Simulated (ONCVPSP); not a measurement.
**Ac ONCV: all-electron and pseudo phase curves**

ONCVPSP 4.0.1 input, shortened (lines: element, Z, core and valence counts, functional; n l f; lmax; l rc ep ncon nbas qcut; lloc lpopt rc5 dvloc0; l nproj debl; icmod fcfact rcfact), PBE, scalar-relativistic:

```
  Ac 89.00   13    4        4      upf
    1    0    2.00
    2    0    2.00
    2    1    6.00
    3    0    2.00
    3    1    6.00
    3    2   10.00
    4    0    2.00
    4    1    6.00
    4    2   10.00
    4    3   14.00
    5    0    2.00
    5    1    6.00
    5    2   10.00
    6    0    2.00
    6    1    6.00
    6    2    1.00
    7    0    2.00
    3
    0    2.55    0.00    3    6    5.50
    1    2.05    0.00    4    9    4.70
    2    3.35    0.00    4    7    3.00
    3    2.60    0.35    4    8    4.50
    4    3    1.35    0.00
    0    3    1.70
    1    3    1.80
    2    1    1.50
    3    2    0.40
    0    0.00    0.00
```

In the f channel the program set the typed energies aside and used 0.001, 0.401 Ha.

The phase is arctan(r·R′/R) of the radial function R(r), unwrapped; energies in Ha, scanned from -3 to 5 Ha. A pole is an energy at which the radial function vanishes at the test radius. The pseudo phase is shifted by a multiple of π to meet the all-electron one at the reference energy, and phase errors are pseudo minus all-electron; the curves can meet again beyond the range given. Levels narrower than the energy grid can be missing from the lists of poles. Where the grid stepped over a known ghost or core level, its pole and its step of π were put in at the level’s energy.

Problem. For each channel, where are the poles, and over which energies does the pseudopotential scatter like the atom?

Solution.

```
channel  radius (bohr)  reference energy (Ha)  poles, all-electron       poles, pseudo  unbroken range about the reference energy with phases within 0.05 rad  phase error 1 Ha above the reference energy (rad)
      s           2.59                  -0.14          -1.31, 2.83  -1.31, -0.24, 2.83                                                             above -0.2                                             +0.000
      p           2.08                  -0.74                 0.75                0.75                                                        the whole range                                             -0.000
      d           3.41                  -0.08    -2.94, 0.30, 2.62    0.28, 1.01, 3.07                                                            -2.9 to 0.5                                             -2.537
      f           2.64                   0.00           0.22, 2.98          0.22, 2.23                                                              below 1.0                                             -0.058
```

Note: ghosts flagged at negative energy: s at -6.5 eV; GHOST(+) flagged for p at 152.0 eV. A true bound ghost makes a file unfit for plane-wave use.

Phases in the s channel:

```tsv
E (Ha)	all-electron	pseudo
-2.98	1.325	4.466
-2.76	1.301	4.443
-2.54	1.268	4.409
-2.32	1.215	4.357
-2.10	1.116	4.258
-1.88	0.831	3.972
-1.66	-0.608	2.533
-1.44	-1.437	1.705
-1.22	-1.625	1.517
-1.00	-1.719	1.422
-0.78	-1.792	1.349
-0.56	-1.868	1.274
-0.34	-1.964	1.177
-0.12	-2.110	-2.110
0.10	-2.371	-2.371
0.32	-2.889	-2.889
0.54	-3.604	-3.604
0.76	-4.068	-4.068
0.98	-4.299	-4.299
1.20	-4.426	-4.426
1.42	-4.506	-4.506
1.64	-4.561	-4.561
1.86	-4.602	-4.602
2.08	-4.634	-4.634
2.30	-4.661	-4.661
2.52	-4.684	-4.684
2.74	-4.705	-4.705
2.96	-4.724	-4.724
3.18	-4.743	-4.744
3.40	-4.763	-4.763
3.62	-4.784	-4.784
3.84	-4.807	-4.807
4.06	-4.835	-4.835
4.28	-4.869	-4.870
4.50	-4.915	-4.918
4.72	-4.985	-4.989
4.94	-5.103	-5.114
```

Timing: the ONCVPSP run behind this took 4.9 s on one thread (processor not recorded).
